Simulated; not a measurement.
Input (X2C-CCSD(T)/cc-pVTZ-DK):

Input:
```yaml
crystal:
  periodic: [false, false, false]
  atoms:
    - {symbol: C, position_ang: [-1.62763951, 0.78748399, 1.15358737]}
    - {symbol: C, position_ang: [-1.10086400, 0.02850108, -0.01563071]}
    - {symbol: C, position_ang: [-1.66172644, -1.32354734, -0.29494563]}
    - {symbol: C, position_ang: [0.20059786, 0.42855176, -0.62927387]}
    - {symbol: C, position_ang: [1.41393602, -0.11232585, 0.13042620]}
    - {symbol: O, position_ang: [2.58960968, 0.33083446, -0.54308308]}
    - {symbol: H, position_ang: [-2.72024443, 0.74976401, 1.19760540]}
    - {symbol: H, position_ang: [-1.32159994, 1.83546252, 1.12744182]}
    - {symbol: H, position_ang: [-1.27062553, 0.37491387, 2.11145136]}
    - {symbol: H, position_ang: [-2.75377907, -1.32706375, -0.22745803]}
    - {symbol: H, position_ang: [-1.37840719, -1.68265710, -1.28659737]}
    - {symbol: H, position_ang: [-1.31021056, -2.07661928, 0.42927516]}
    - {symbol: H, position_ang: [0.26887753, 0.06523965, -1.65905632]}
    - {symbol: H, position_ang: [0.29234070, 1.51833297, -0.66198271]}
    - {symbol: H, position_ang: [1.39656087, 0.25491982, 1.16384785]}
    - {symbol: H, position_ang: [1.37293849, -1.20803369, 0.16000844]}
    - {symbol: H, position_ang: [3.36144812, -0.00291660, -0.07485119]}
basis:
  gaussian:
    orbitals: cc-pVTZ-DK
magnetization: {spin_polarized: true, initial_magnetization: 1}
correlation: {method: ccsd_t, electrons: outside_noble_gas}
```

Output:

```
WARN dft: RAYON_NUM_THREADS=12 ignored (pool sized by the plan → 12); use --threads N
Functional definition: HF
integrals: 6.16 GiB planned
1892 factors; integrals over basis functions are off by at most 1.1e-3 eV
1.93 GiB of device memory are held for the factors and their scratch space
mean field: 2.06 GiB planned
mean field evaluation 1: about -7363.0576 eV, gradient 3.1e1 eV
mean field evaluation 2: about -7363.0578 eV, gradient 3.1e1 eV
mean field evaluation 4: about -7368.2716 eV, gradient 4.0e0 eV
mean field evaluation 8: about -7368.4035 eV, gradient 2.2e-1 eV
mean field evaluation 16: about -7368.3923 eV, gradient 1.2e0 eV
mean field -7368.40431566 eV, -270.7838641166 hartree, gradient 1.8e-6 eV, S^2 0.765113; 0 other end points of the search recorded, 0 dependent functions left out
6 core orbitals not correlated
reference -7368.40431566 eV, -270.7838641166 hartree; 19, 18 occupied and 309, 310 virtual orbitals, 1892 factors
second order -29.60070260 eV of doubles, -0.00000000 eV of singles
coupled cluster: 50.09 GiB planned
cycle   1  -30.41689844 eV  change   -8.2e-1 eV  update   1.0e-1
cycle   2  -31.11009873 eV  change   -6.9e-1 eV  update   3.0e-2
cycle   3  -31.24112143 eV  change   -1.3e-1 eV  update   1.4e-2
cycle   4  -31.23676357 eV  change    4.4e-3 eV  update   4.3e-3
cycle   5  -31.23620153 eV  change    5.6e-4 eV  update   2.0e-3
cycle   6  -31.23663354 eV  change   -4.3e-4 eV  update   7.1e-4
cycle   7  -31.23643141 eV  change    2.0e-4 eV  update   2.5e-4
cycle   8  -31.23643895 eV  change   -7.5e-6 eV  update   8.8e-5
cycle   9  -31.23645168 eV  change   -1.3e-5 eV  update   3.6e-5
perturbative correction -1.19952567 eV, -0.0440817551 hartree
Total energy: -7400.84029300 eV, -271.9758642981 hartree
Relativity: scalar
```
